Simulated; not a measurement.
Born–Oppenheimer molecular dynamics of CH10FNOSi (15 atoms, charge 0, multiplicity 1). It starts from a rough guess of a transition structure, not a stationary point.

The calculation used UHF/STO-3G.

```json
{
 "ensemble": "NVE (velocity Verlet)",
 "time step": "0.5 fs",
 "steps asked": "150",
 "starting velocities drawn for": "600 K",
 "seed": "731888"
}
```

Frames 5 fs apart, positions in Å, forces in eV/Å.

Velocities at 0.0 fs (Å/ps):

```
Si -4.46 2.64 -4.02
H 11.18 -8.04 10.32
O 4.15 -6.14 5.14
C 9.65 0.86 3.01
H 14.01 27.02 -16.79
H -6.18 7.30 -22.35
H 21.82 -17.10 -2.04
F 2.96 -7.38 4.23
H -37.82 19.77 -10.05
N 1.47 8.94 -5.25
H -46.34 -2.81 7.49
H -14.53 -17.07 4.50
H -27.45 5.21 1.18
H -43.43 -1.82 38.84
H -4.06 16.23 -23.44
```

```xyz
15
Properties=species:S:1:pos:R:3:forces:R:3 time_fs=0.0 energy_less_start_eV=0.000 T=600
Si -0.346 0.937 0.173 2.31 -2.94 2.76
H 0.062 -0.889 0.117 -0.91 2.45 -0.50
O -1.296 1.020 -1.161 -1.15 -0.04 0.55
C -0.990 0.910 -2.513 0.87 -0.20 0.27
H 0.915 1.567 -0.191 -0.95 0.13 0.00
H -1.463 1.229 1.042 0.62 0.28 -0.10
H 0.958 -0.452 2.163 -0.97 1.36 -1.33
F 0.595 0.673 1.923 0.25 -3.34 -1.02
H 0.500 -1.480 0.771 1.72 -0.73 3.23
N 1.121 -1.755 1.928 -2.59 4.84 -3.35
H -0.596 -0.085 -2.742 0.06 -0.08 -0.46
H -0.244 1.655 -2.805 0.11 0.01 -0.44
H -1.903 1.074 -3.088 -0.01 -0.01 -0.27
H 2.080 -2.046 1.834 0.97 -0.71 0.01
H 0.608 -2.358 2.549 -0.33 -1.02 0.66
15
Properties=species:S:1:pos:R:3:forces:R:3 time_fs=5.0 energy_less_start_eV=-2.075 T=1818
Si -0.353 0.939 0.165 2.80 -4.05 1.22
H -0.012 -0.626 0.106 -0.89 3.12 -0.16
O -1.285 0.990 -1.138 -2.14 0.88 -2.61
C -0.964 0.909 -2.497 -0.45 -0.83 0.06
H 0.821 1.675 -0.236 -0.35 0.11 0.74
H -1.448 1.306 0.978 0.39 0.37 1.10
H 0.936 -0.334 2.044 -0.43 1.86 0.60
F 0.611 0.618 1.936 0.04 0.19 -0.47
H 0.575 -1.492 1.039 0.60 -1.54 -2.23
N 1.097 -1.679 1.883 2.50 -3.57 4.80
H -0.749 -0.149 -2.775 0.91 0.87 -0.10
H -0.197 1.640 -2.862 -0.35 -1.02 0.34
H -1.895 1.100 -3.035 0.02 0.51 -0.40
H 2.089 -2.142 1.957 -2.97 1.73 -1.95
H 0.533 -2.333 2.493 0.32 1.39 -0.95
15
Properties=species:S:1:pos:R:3:forces:R:3 time_fs=10.0 energy_less_start_eV=-1.448 T=1453
Si -0.344 0.930 0.173 -0.66 4.26 2.95
H -0.129 -0.338 0.063 1.46 -5.09 0.04
O -1.305 0.972 -1.147 -2.02 1.02 -1.31
C -0.951 0.892 -2.480 -2.02 0.25 -1.42
H 0.680 1.829 -0.147 0.94 0.27 0.05
H -1.323 1.443 1.102 0.31 -0.31 -0.35
H 0.987 -0.415 2.029 -1.61 5.01 -0.01
F 0.616 0.591 1.938 0.80 -1.01 -0.63
H 0.683 -1.737 0.746 1.82 0.89 6.38
N 1.092 -1.626 1.898 -4.07 -1.97 -8.35
H -0.714 -0.103 -2.843 0.05 -0.82 0.12
H -0.150 1.500 -2.870 0.91 0.90 0.43
H -1.858 1.222 -3.059 1.02 -0.48 0.24
H 1.936 -2.096 1.770 3.53 -1.98 0.75
H 0.424 -2.184 2.407 -0.45 -0.96 1.13
15
Properties=species:S:1:pos:R:3:forces:R:3 time_fs=15.0 energy_less_start_eV=-0.127 T=690
Si -0.337 0.946 0.198 1.70 -3.57 -1.34
H -0.005 -0.824 0.038 -1.07 5.67 0.15
O -1.353 0.968 -1.173 -0.80 0.47 1.95
C -0.954 0.876 -2.490 4.09 -0.16 -1.00
H 0.696 1.988 -0.028 -0.61 -1.62 -0.18
H -1.156 1.528 1.193 -1.04 -0.34 -0.27
H 0.957 -0.183 2.066 3.58 -8.58 1.14
F 0.618 0.592 1.932 -3.55 10.33 -1.42
H 0.858 -1.814 1.016 -4.65 -1.53 -11.91
N 1.076 -1.631 1.851 6.10 -1.88 10.88
H -0.676 -0.144 -2.864 -0.83 0.51 0.57
H -0.007 1.462 -2.744 -1.42 -0.43 0.54
H -1.723 1.283 -3.108 -1.01 0.20 -1.02
H 2.007 -2.169 1.782 -1.77 0.99 2.19
H 0.365 -2.123 2.439 1.29 -0.06 -0.28
15
Properties=species:S:1:pos:R:3:forces:R:3 time_fs=20.0 energy_less_start_eV=-0.961 T=1169
Si -0.319 0.937 0.220 -4.15 6.85 0.55
H -0.060 -0.263 0.042 2.00 -7.51 -0.61
O -1.414 0.972 -1.177 -0.18 0.70 0.68
C -0.913 0.863 -2.516 -2.50 0.94 1.19
H 0.659 1.877 0.021 1.42 0.88 -1.03
H -1.204 1.525 1.189 -0.54 -0.58 -0.68
H 1.071 -0.362 2.095 -2.70 4.26 -1.70
F 0.610 0.641 1.919 2.47 -3.34 1.10
H 0.665 -1.864 0.706 3.20 0.16 6.07
N 1.102 -1.685 1.827 -1.23 -3.20 -1.27
H -0.772 -0.171 -2.800 0.53 -0.56 -0.44
H -0.011 1.420 -2.561 1.72 0.48 -1.09
H -1.648 1.318 -3.263 1.19 -0.74 1.35
H 1.981 -2.194 2.200 -1.20 0.80 -2.67
H 0.423 -2.132 2.511 -0.04 0.86 -1.45
15
Properties=species:S:1:pos:R:3:forces:R:3 time_fs=25.0 energy_less_start_eV=-2.192 T=1886
Si -0.327 0.960 0.236 0.03 -3.16 -4.61
H 0.158 -0.601 -0.020 -1.52 4.17 0.79
O -1.475 0.985 -1.169 2.18 0.51 -0.42
C -0.883 0.861 -2.514 2.44 -1.01 3.54
H 0.810 1.839 -0.111 -1.36 -0.56 0.31
H -1.375 1.401 1.081 0.22 -0.06 0.65
H 0.884 -0.196 1.877 1.48 -3.68 0.44
F 0.617 0.683 1.914 -0.88 3.24 0.00
H 0.865 -2.005 0.924 -0.25 -1.37 -3.49
N 1.120 -1.764 1.824 -2.08 4.61 0.75
H -0.785 -0.217 -2.786 0.39 0.84 0.16
H 0.141 1.366 -2.569 -1.63 -1.08 -0.18
H -1.476 1.285 -3.273 -1.46 1.12 -1.11
H 1.912 -2.173 2.143 4.80 -2.49 1.23
H 0.393 -2.057 2.405 -2.37 -1.07 1.94
15
Properties=species:S:1:pos:R:3:forces:R:3 time_fs=30.0 energy_less_start_eV=-1.407 T=1435
Si -0.342 0.974 0.222 -2.01 -4.34 -2.73
H 0.177 -0.527 0.014 -1.63 3.39 0.37
O -1.505 1.006 -1.166 3.28 0.26 -0.45
C -0.842 0.850 -2.464 -3.05 0.36 -0.63
H 0.748 1.750 -0.213 0.04 0.97 0.20
H -1.481 1.250 1.076 1.12 0.17 0.33
H 0.884 -0.317 1.793 -0.33 3.92 1.33
F 0.622 0.736 1.906 1.11 -4.79 -1.07
H 1.046 -2.278 0.858 -0.92 1.50 2.19
N 1.130 -1.817 1.842 1.84 -3.03 -1.40
H -0.721 -0.182 -2.764 -0.64 -0.93 0.03
H 0.146 1.196 -2.620 1.69 1.44 0.76
H -1.439 1.355 -3.298 0.71 -0.92 1.63
H 2.161 -2.337 2.068 -5.30 2.31 0.88
H 0.202 -2.101 2.409 4.09 -0.31 -1.42
15
Properties=species:S:1:pos:R:3:forces:R:3 time_fs=35.0 energy_less_start_eV=-2.644 T=2155
Si -0.379 0.973 0.185 -2.91 3.26 -1.68
H 0.033 -0.249 0.072 1.49 -4.63 -0.57
O -1.490 1.032 -1.168 1.50 0.28 0.65
C -0.824 0.837 -2.412 2.12 -1.01 0.72
H 0.657 1.850 -0.252 -0.15 0.37 0.65
H -1.374 1.148 1.165 -0.28 0.64 0.34
H 0.967 -0.171 1.952 -0.75 1.44 -0.25
F 0.631 0.763 1.888 1.68 -1.89 0.71
H 1.064 -2.446 0.885 0.75 2.25 3.13
N 1.153 -1.877 1.838 -1.72 1.44 -7.05
H -0.772 -0.236 -2.711 -0.10 0.65 0.26
H 0.253 1.213 -2.497 -1.80 -0.40 0.45
H -1.379 1.345 -3.152 -0.87 0.80 -1.62
H 1.874 -2.271 2.317 5.70 -1.90 1.96
H 0.469 -2.302 2.365 -4.66 -1.31 2.29
15
Properties=species:S:1:pos:R:3:forces:R:3 time_fs=40.0 energy_less_start_eV=-1.240 T=1331
Si -0.439 0.989 0.137 2.14 -4.74 1.46
H 0.119 -0.708 0.014 -1.63 5.52 0.10
O -1.454 1.062 -1.162 -1.82 0.30 0.69
C -0.796 0.818 -2.360 -2.84 1.17 -1.82
H 0.544 2.037 -0.159 -0.56 -0.96 0.44
H -1.290 1.177 1.290 -0.39 0.28 -1.18
H 0.983 -0.047 2.034 1.18 -3.85 0.33
F 0.656 0.786 1.880 -0.06 3.24 0.01
H 1.158 -2.442 1.009 1.26 -2.84 -4.17
N 1.168 -1.938 1.829 -0.29 -0.34 11.14
H -0.844 -0.235 -2.623 0.77 -0.47 -0.26
H 0.183 1.219 -2.295 1.92 0.00 -0.92
H -1.366 1.376 -3.161 1.07 -0.77 0.66
H 2.000 -2.259 2.556 -2.42 1.08 -4.28
H 0.387 -2.491 2.407 1.70 2.36 -2.20
15
Properties=species:S:1:pos:R:3:forces:R:3 time_fs=45.0 energy_less_start_eV=-1.199 T=1308
Si -0.484 0.972 0.101 -1.95 8.55 5.56
H -0.078 -0.159 -0.027 3.86 -8.94 -0.57
O -1.443 1.097 -1.150 -3.92 0.86 -2.73
C -0.791 0.812 -2.332 2.60 -0.25 -1.13
H 0.357 2.074 0.018 1.23 0.49 -0.54
H -1.322 1.268 1.200 -0.79 -0.41 -0.11
H 1.020 -0.216 2.090 -2.08 5.61 -1.72
F 0.693 0.816 1.877 2.69 -6.49 1.79
H 1.470 -2.559 0.944 -2.38 2.31 3.14
N 1.173 -2.011 1.889 3.68 -0.47 -5.23
H -0.768 -0.270 -2.570 -0.05 0.40 0.04
H 0.289 1.151 -2.284 -1.22 -0.54 -0.50
H -1.227 1.334 -3.173 -0.46 0.17 -0.49
H 2.120 -2.143 2.343 -2.49 -0.45 1.53
H 0.288 -2.420 2.237 1.29 -0.84 0.97
15
Properties=species:S:1:pos:R:3:forces:R:3 time_fs=50.0 energy_less_start_eV=-2.448 T=2034
Si -0.530 0.989 0.105 3.80 -2.32 2.93
H 0.189 -0.526 -0.109 -2.16 4.37 0.82
O -1.485 1.142 -1.175 -1.10 0.13 -3.17
C -0.756 0.804 -2.332 -0.30 -0.62 -2.16
H 0.373 2.134 0.088 -0.32 -0.92 -0.53
H -1.517 1.272 1.085 0.18 -0.71 0.63
H 0.900 -0.064 1.972 0.99 -4.70 0.55
F 0.746 0.818 1.885 -0.80 3.76 -0.21
H 1.462 -2.482 1.051 0.41 -1.41 -2.62
N 1.205 -2.066 1.899 -0.28 3.11 1.47
H -0.708 -0.271 -2.520 -0.85 -0.31 -0.03
H 0.295 1.027 -2.374 0.92 1.10 0.74
H -1.159 1.291 -3.228 -0.36 -0.23 0.22
H 2.001 -2.175 2.513 0.31 -0.43 0.90
H 0.387 -2.522 2.273 -0.45 -0.81 0.47
15
Properties=species:S:1:pos:R:3:forces:R:3 time_fs=55.0 energy_less_start_eV=-2.126 T=1856
Si -0.555 1.000 0.135 -0.65 -2.07 0.11
H 0.166 -0.357 -0.059 -1.73 2.45 0.43
O -1.543 1.190 -1.244 1.97 -0.47 -0.78
C -0.717 0.786 -2.367 -1.64 0.47 -0.86
H 0.370 2.052 0.038 0.23 0.60 -0.05
H -1.658 1.124 1.091 1.51 -0.30 0.00
H 0.886 -0.162 1.912 0.19 1.70 0.32
F 0.797 0.822 1.894 -0.10 -2.60 0.24
H 1.465 -2.542 1.003 1.56 -0.53 0.88
N 1.238 -2.083 1.909 -2.76 -3.07 7.80
H -0.795 -0.306 -2.477 0.55 0.14 -0.13
H 0.358 1.082 -2.331 -0.96 -0.20 0.03
H -1.175 1.218 -3.286 0.69 -0.27 0.59
H 1.892 -2.296 2.872 -1.01 0.87 -5.86
H 0.447 -2.805 2.344 2.16 3.28 -2.73
```

Of the whole run (75 fs, mean temperature of the second half 1599 K): The conserved energy stayed within 2.9 meV per atom of its start (net change -1 meV per atom), so there is no drift, though single steps change it by up to 39 meV in the whole system, a sign of fast motions only just resolved. The system heated up, since it started high on the potential surface and ran downhill. A run of 0.075 ps of so small a system gives no equilibrium averages. The orbitals stay closed-shell, which can raise the energy where a bond breaks towards radicals; this wasn't checked here. Limits of this set-up: minimal basis.

The run took 11 min on 1 CPU thread of a shared host.
